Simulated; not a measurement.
`C[CH2][In]([F])[Cl]` + H–F → `[F][In]([F])[Cl]` + `CC`  (ligand exchange at the In–C bond)

Calculated with an electronic-structure code (gas phase, PBE0-D4/def2-TZVP geometries, no zero-point term in ΔE). CBS: MP2 limit from def2 TZ/QZ plus the TZ coupled-cluster correction, frozen cores. This one scheme is used for every species. Functionals use def2-TZVPP. B3LYP here is the variant with VWN-RPA as its local correlation; programs differ in this. Elements past krypton have def2 core potentials. For In outer-core shells are correlated without core-valence functions, which leaves a few kJ/mol of doubt a bond. One conformer a species, not always the lowest.

`C[CH2][In]([F])[Cl]`:

Z-matrix (Å, degrees):
```
C
C 1 1.520
H 1 1.091 2 112.1
H 1 1.091 2 112.1 3 -120.6
H 1 1.094 2 110.3 3 119.7
In 2 2.141 1 113.7 3 60.2
H 2 1.092 1 112.2 3 -59.8
H 2 1.092 1 112.2 3 -179.9
Cl 6 2.319 2 130.9 1 179.9
F 6 1.952 2 120.2 1 -0.1
```

H–F:

Z-matrix (Å, degrees):
```
F
H 1 0.920
```

`[F][In]([F])[Cl]`:

Cartesian coordinates in Å:
```
F -0.167 -0.536 1.868
In -0.012 -0.047 0.015
F -0.353 -1.475 -1.227
Cl 0.533 2.059 -0.656
```

`CC`:

```xyz
8

C    -0.567    0.494   -0.101
C     0.567   -0.494    0.101
H    -0.628    0.824   -1.142
H    -1.532    0.053    0.160
H    -0.436    1.385    0.518
H     0.628   -0.824    1.141
H     1.532   -0.053   -0.160
H     0.436   -1.385   -0.517
```

| level | ΔE (kJ/mol) |
| --- | --- |
| B97M-V | -65.3 |
| B3LYP-D4 | -49.3 |
| B2PLYP | -52.3 |
| CCSD/def2-SVP | -66.1 |

Q: What does CCSD(T)/CBS give? (Best estimate.)

A: Computed: -40.5 kJ/mol. The listed levels differ from it by -24.8, -8.8, -11.8, -25.6 kJ/mol.

Largest T1 diagnostic among the species: 0.016.

In def2-TZVPP, CCSD(T) changes the Hartree–Fock value by +33.2 kJ/mol (the triples alone add +2.4 kJ/mol) and MP2 changes it by +40.3 kJ/mol. The D4 term adds +7.1 kJ/mol with B3LYP and +4.1 kJ/mol with PBE0; it sums over pairs of atoms, weighted by their polarisabilities, and B3LYP, whose exchange is more repulsive, gets the larger term. From r2SCAN to r2SCAN0 (25 % exact exchange), in def2-TZVPP and without D4, ΔE moves by +4.6 kJ/mol.

CCSD(T)/CBS has its own doubt, a few kJ/mol and more with outer-core shells, so smaller differences from it don't rank the levels.

Wall-clock times of runs on species here (2 to 10 atoms): PBE0-D4/def2-TZVPP single point (4 runs), 0.15 to 3.9 s each; CCSD(T)/def2-SVP single point (4 runs), 0.15 to 10 s each; B3LYP-D4/def2-TZVPP single point (4 runs), 0.25 to 6.5 s each; PBE0-D4/def2-TZVP relaxation (4 runs), 0.76 to 91 s each; CCSD(T)/def2-TZVPP single point (4 runs), 0.25 s to 5.2 min each; PBE0-D4/def2-TZVP vibrational analysis (4 runs), 1.2 s to 3.2 min each. They ran on 2 to 4 threads of Arm Neoverse V2 (where recorded). Some hosts were shared, so the times are rough. The program was a development build.
